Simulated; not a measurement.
`C[S][K]` + `[CH3][Ge]([NH2])([F])[F]` → `[NH2][K]` + `C[S][Ge]([CH3])([F])[F]` at 298.15 K and 1 bar (redistribution).

Gas-phase electronic energies from the program, PBE0-D4/def2-TZVP geometries. CCSD(T)/CBS adds triple-zeta CCSD(T) − MP2 to the extrapolated MP2 energy (def2 sets, frozen cores). For Ge, K outer-core shells are correlated without core-valence functions, which leaves a few kJ/mol of doubt a bond. Scalar relativity is left out up to krypton. Each species was taken in one conformer, which may not be the lowest.

```tsv
species	CCSD(T)/CBS energy (Eh)	H − E (kJ/mol)	S (J/(mol·K))
`C[S][K]`	-1037.10009	114.7	328.4
`[CH3][Ge]([NH2])([F])[F]`	-2371.58148	199.9	362.2
`[NH2][K]`	-655.33366	69.9	254.7
`C[S][Ge]([CH3])([F])[F]`	-2753.31091	239.8	411.2
```

H − E and S are ideal-gas, rigid-rotor, harmonic terms from PBE0-D4/def2-TZVP, for one conformer and one mirror image of each species. 1 Eh = 2625.50 kJ/mol, R = 8.31446 J/(mol·K).

Task: By hand: ΔE, ΔH, ΔS and ΔG.

Result: ΔE = (-655.33366) + (-2753.31091) − (-1037.10009) − (-2371.58148) = 0.03700 Eh = 97.1 kJ/mol. Δ(H − E) = 69.9 + 239.8 − 114.7 − 199.9 = -4.9, so ΔH = 92.2 kJ/mol. ΔS = 254.7 + 411.2 − 328.4 − 362.2 = -24.7 J/(mol·K). ΔG = 92.2 − 298.15 × (-24.7)/1000 = 99.6 kJ/mol.

Task: By hand: the equilibrium constant, and the temperature at which ΔG would vanish if ΔH and ΔS stayed fixed.

Result: log₁₀ K = −ΔG/(RT ln 10) = -17.4. ΔH and −TΔS have one sign here, so there is no such temperature.

ΔH outweighs TΔS. A doubt of 5 kJ/mol in ΔE shifts log₁₀ K by 0.9 here. Other conformers and mirror images would add mixing entropy, several J/(mol·K) or more a flexible species. Modes under 60 cm⁻¹, often nearly free rotors, make the harmonic entropy too high. These are equilibria of isolated gas molecules and say nothing of rates. Largest T1 diagnostic: 0.011 (customary marks: 0.02 for closed shells, 0.045 for open ones).

Wall times of runs on species here (4 to 12 atoms): PBE0-D4/def2-TZVP relaxation (4 runs), 9 to 31 s each on 2 to 4 threads, plus one NVIDIA H100 GPU for one of the runs; PBE0-D4/def2-TZVP vibrational analysis (4 runs), 18 s to 2.5 min each on 2 to 4 threads, plus one NVIDIA H100 GPU for one of the runs. The processor was Arm Neoverse V1 (where recorded). Some hosts and some GPUs were shared with other jobs. The program was a development build.
